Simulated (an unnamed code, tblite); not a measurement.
Cost and result up the ladder for trans-PtI2(PMe2H)2 (C₄H₁₄I₂P₂Pt) (23 atoms). The state is a singlet with charge 0. Geometry: r2SCAN-D4/def2-SVP.

```xyz
23

Pt   -0.018   -0.010   -0.028
I    -1.593    2.090    0.400
P     1.298    1.291   -1.415
C     0.460    1.975   -2.887
C     2.111    2.717   -0.610
H     2.396    0.593   -1.984
H     0.047    1.147   -3.482
H     1.159    2.560   -3.504
H    -0.372    2.611   -2.550
H     1.330    3.374   -0.199
H     2.734    2.352    0.219
H     2.736    3.271   -1.327
I     1.574   -2.101   -0.431
P    -1.326   -1.306    1.373
C    -2.058   -2.809    0.634
C    -0.491   -1.871    2.897
H    -2.467   -0.629    1.879
H    -2.671   -2.522   -0.232
H    -2.681   -3.344    1.367
H    -1.241   -3.458    0.284
H     0.379   -2.480    2.610
H    -0.135   -0.993    3.456
H    -1.173   -2.459    3.529
```

The unnamed code on 6 threads of Intel Xeon on a shared host; xTB runs through tblite. Times are rough, summed over both states, and most runs start from the orbitals of an earlier one. PBE0-D4/def2-TZVP serves as the yardstick here, not as an exact answer. Differences are given only for rows in sets of like size (and for xTB, whose basis is part of the method), since another set adds its own error. The other state is a triplet at its own geometry.

In the def2 sets I, Pt take a core potential; there is no spin–orbit coupling. The xTB rows come from tblite. Correlated methods freeze 22 core orbitals; core or outer-core shells of Pt, I are correlated, in sets that lack core-valence functions. The rows differ in basis, and correlated rows in double-zeta sets carry the largest basis error. The name describes the singlet; other states may take another shape.

Second-order perturbation terms are unreliable where d shells bring near-degenerate states, and here MP2/def2-SVP lies more than 0.4 eV from the median of the functionals without such a term.

Correlated methods converge slowly with the basis, most of all in double-zeta sets.

xTB has no spin-polarisation term.

```tsv
level	functions	wall time	triplet − singlet (eV)	difference from PBE0-D4/def2-TZVP (eV)	remarks
GFN2-xTB	75	–	1.54	-0.29	–
GFN1-xTB	89	–	2.24	0.41	–
LDA (SPW92)/def2-TZVP	422	15 s	1.95	0.12	–
BLYP-D4/def2-TZVP	422	20 s	1.59	-0.24	–
PBE-D4/def2-TZVP	422	20 s	1.72	-0.11	–
MP2/def2-SVP	246	27 s	2.46	–	test for broken spin undecided (singlet)
r2SCAN-D4/def2-TZVP (with forces)	422	39 s	1.68	-0.15	–
PBE0-D4/def2-TZVP	422	51 s	1.83	0.00	–
```
